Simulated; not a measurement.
Values are calculated unless marked as measured or tabulated.
Numerical settings for neutral astatine, [Hg] 6p5. Code: a radial shooting solver on a logarithmic mesh with Libxc functionals. Model: non-relativistic Kohn-Sham, LDA (Slater exchange, Perdew-Wang correlation), spin-polarised, spherical densities, point nucleus; open shells are filled with parallel spins first (spin-orbit coupling, left out, can overturn this in heavy ions); relativity is left out, which matters for an element this heavy. The defaults (mesh step 0.008 in ln r, mesh end at 40 bohr or more with all orbitals vanishing there, Anderson mixing 0.5 over 9 steps, residual threshold near 1e-9 with the energy settled to 1e-9 hartree or 1e-11 of itself, here a cap of 61 iterations) give E = -21261.524 hartree and 6p at -6.704 eV in 13 iterations. Run on one thread of a shared host, so times are rough (Arm Neoverse N1): 0.3 s of CPU time, 0.3 s wall, 13 iterations on 2728 mesh points. Changes against that run (0 stands for a change within the tolerance of the run):

| setting | iterations | converged | E (mhartree) | e(6p) (meV) | CPU (s) |
|---|---|---|---|---|---|
| mesh step in ln r 0.12 | 4 | no | diverged | - | 0.02 |
| mesh step in ln r 0.012 | 13 | yes | 0 | 0 | 0.21 |
| mesh step in ln r 0.03 | 13 | yes | +0.0173 | 0 | 0.1 |
| mesh end (bohr) 3 | 13 | level above zero | +3.59e+03 | +2.71e+04 | 0.22 |
| mesh end (bohr) 1 | 13 | level above zero | +4.87e+05 | +1.34e+06 | 0.24 |
| residual threshold 1e-13 | 20 | yes | 0 | 0 | 0.38 |
| residual threshold 1e-05 | 10 | yes | 0 | +0.0409 | 0.25 |
| mixing 0.2 | 15 | yes | 0 | 0 | 0.35 |
| linear mixing, mixing 1 | 61 | no | +5.01e+05 | -1.11e+06 | 4.8 |
| linear mixing, mixing 0.5 | 30 | yes | 0 | 0 | 0.52 |
| mixing history 20 | 19 | yes | 0 | 0 | 0.38 |
| iteration cap 5 | 5 | no | +0.0128 | -4.05 | 0.13 |

Settled on a wrong energy, with an occupied level pushed above zero by the early mesh end: mesh end (bohr) 3 (+3.59 hartree); mesh end (bohr) 1 (+487 hartree). Apart from these: no run marked as converged misses the energy by more than 1 mhartree. A mesh that ends early acts as a hard wall.
